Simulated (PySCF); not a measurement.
Choosing a molecule for a target property.

Species are written as SMILES; each is one conformer at its optimised geometry, gas phase, non-relativistic unless stated; the electronic structure was computed with PySCF and density fitting.

The conformers computed, where there is a choice (atom-mapped SMILES and torsion angles):
- `[CH2:1]=[CH:2][C:3](=[CH2:4])[CH2:5][CH:6]([F:7])[F:8]`: C1–C2–C3–C4 179°, C2–C3–C5–C6 -78°, C3–C5–C6–F7 -71°
- `[CH3:1]/[CH:2]=[C:3](/[CH3:4])[CH2:5][C:6]#[N:7]`: C2–C3–C5–C6 78°
- `[CH3:1][C:2]1=[CH:3][P@:4]1(=[O:5])[CH:6]1[CH2:7][CH2:8]1`: C3–P4–C6–C7 119°
- `[CH2:1]=[C:2]([CH3:3])[CH2:4][C:5]([F:6])=[C:7]=[O:8]`: C1–C2–C4–C5 -103°, C2–C4–C5–F6 -79°
- `[CH3:1][SiH2:2][C@@H:3]([SiH3:4])[C:5]([F:6])([F:7])[F:8]`: C1–Si2–C3–Si4 -49°, Si2–C3–C5–F6 177°
- `[CH2:1]=[N:2][CH2:3][Si@@H:4]([Cl:5])[CH2:6][C:7]#[N:8]`: C1–N2–C3–Si4 115°, N2–C3–Si4–Cl5 -60°, C3–Si4–C6–C7 72°
- `[CH3:1][SiH2:2][CH2:3][SiH2:4][C:5]([F:6])([F:7])[F:8]`: C1–Si2–C3–Si4 -85°, Si2–C3–Si4–C5 62°, C3–Si4–C5–F6 43°

The conformers of `C=CC1=C[P@@H](=O)CC1` aren't listed.

**Question.** Wanted: dipole moment below 2.3 D (CAM-B3LYP/def2-SVPD) and electronic spatial extent ⟨r²⟩ about the centre of nuclear charge below 800 bohr² (CAM-B3LYP/def2-SVPD), at GFN2-xTB geometries. Which candidate meets both?
A. `C/C=C(/C)CC#N`
B. `CC1=C[P@]1(=O)C1CC1`
C. `CC(F)(F)C#N`
D. `C=CC(=C)CC(F)F`
E. `c1(pcc(s1)C)C#C`
F. `C#Cc1ccco1`
G. `C1(C)=C[PH](=O)C=C1C`

**Answer.** F. Computed values:
| species | dipole moment | electronic spatial extent ⟨r²⟩ about the centre of nuclear charge |
| --- | --- | --- |
| C#Cc1ccco1 | 1.08 D | 693 bohr² |
| c1(pcc(s1)C)C#C | 2.16 D | 1341 bohr² |
| C=CC(=C)CC(F)F | 2.40 D | 1072 bohr² |
| CC(F)(F)C#N | 3.21 D | 500 bohr² |
| C/C=C(/C)CC#N | 3.97 D | 846 bohr² |
| CC1=C[P@]1(=O)C1CC1 | 4.35 D | 1240 bohr² |
| C1(C)=C[PH](=O)C=C1C | 5.81 D | 1204 bohr² |

**Question.** Wanted: static isotropic polarisability below 60 au (CAM-B3LYP/def2-SVPD) and lowest triplet excitation (Tamm–Dancoff) above 3 eV (TDA CAM-B3LYP/def2-SVPD), at GFN2-xTB geometries. Which candidate meets both?
A. `C=C(C)CC(F)=C=O`
B. `C#CC1=CC=CO1`
C. `C#Cc1pcc(C)s1`
D. `C=CC1=C[P@@H](=O)CC1`
E. `C1=C(C)C(=C[PH]1=O)C`
F. `CC(F)(F)C#N`
G. `C[SiH2][C@@H]([SiH3])C(F)(F)F`

**Answer.** F. Computed values:
```csv
species,static isotropic polarisability,lowest triplet excitation (Tamm–Dancoff)
CC(F)(F)C#N,41.5 au,6.31 eV
C#CC1=CC=CO1,72.8 au,3.32 eV
C=C(C)CC(F)=C=O,74.8 au,2.09 eV
C[SiH2][C@@H]([SiH3])C(F)(F)F,90.0 au,8.07 eV
C1=C(C)C(=C[PH]1=O)C,91.6 au,2.68 eV
C=CC1=C[P@@H](=O)CC1,97.2 au,3.19 eV
C#Cc1pcc(C)s1,116.2 au,2.39 eV
```

**Question.** Wanted: HOMO energy between -9 eV and -8.5 eV (CAM-B3LYP/def2-SVPD) and HOMO–LUMO gap below 10 eV (CAM-B3LYP/def2-SVPD), at GFN2-xTB geometries. Which candidate meets both?
A. `CC(F)(F)C#N`
B. `C=NC[Si@@H](Cl)CC#N`
C. `C#CC1=PC=C(C)S1`
D. `C[SiH2]C[SiH2]C(F)(F)F`
E. `C=CC1=C[P@@H](=O)CC1`
F. `C=C(C)CC(F)=C=O`
G. `C=CC(=C)CC(F)F`

**Answer.** E. Computed values:
| species | HOMO energy | HOMO–LUMO gap |
| --- | --- | --- |
| CC(F)(F)C#N | -12.09 eV | 12.71 eV |
| C[SiH2]C[SiH2]C(F)(F)F | -10.31 eV | 11.19 eV |
| C=NC[Si@@H](Cl)CC#N | -9.21 eV | 9.47 eV |
| C=CC1=C[P@@H](=O)CC1 | -8.61 eV | 7.99 eV |
| C=CC(=C)CC(F)F | -8.39 eV | 8.25 eV |
| C=C(C)CC(F)=C=O | -8.07 eV | 7.21 eV |
| C#CC1=PC=C(C)S1 | -7.59 eV | 6.62 eV |

**Question.** Wanted: lowest singlet excitation above 6.3 eV (TDDFT CAM-B3LYP/def2-SVPD) and smallest rotational constant above 1.6 GHz (GFN2-xTB), at GFN2-xTB geometries. Which candidate meets both?
A. `CC(F)(F)C#N`
B. `C#Cc1pcc(C)s1`
C. `CC1=C[PH](=O)C=C1C`
D. `C=CC(=C)CC(F)F`
E. `C#CC1=CC=CO1`
F. `C/C=C(/C)CC#N`
G. `Cl[Si@H](CN=C)CC#N`

**Answer.** A. Computed values:
```csv
species,lowest singlet excitation,smallest rotational constant
C#Cc1pcc(C)s1,4.09 eV,0.827 GHz
CC1=C[PH](=O)C=C1C,4.21 eV,0.992 GHz
Cl[Si@H](CN=C)CC#N,4.98 eV,0.727 GHz
C#CC1=CC=CO1,5.21 eV,1.665 GHz
C=CC(=C)CC(F)F,5.86 eV,1.098 GHz
C/C=C(/C)CC#N,6.74 eV,1.528 GHz
CC(F)(F)C#N,7.61 eV,2.836 GHz
```

Timing: 12 timed runs behind this (TDDFT CAM-B3LYP/def2-SVPD; inputs of 9 to 17 atoms) took 18 s to 2.2 min of wall time each (median 63 s), on one thread of various Arm Neoverse and Intel Xeon processors (where recorded). Some hosts were shared with other jobs.
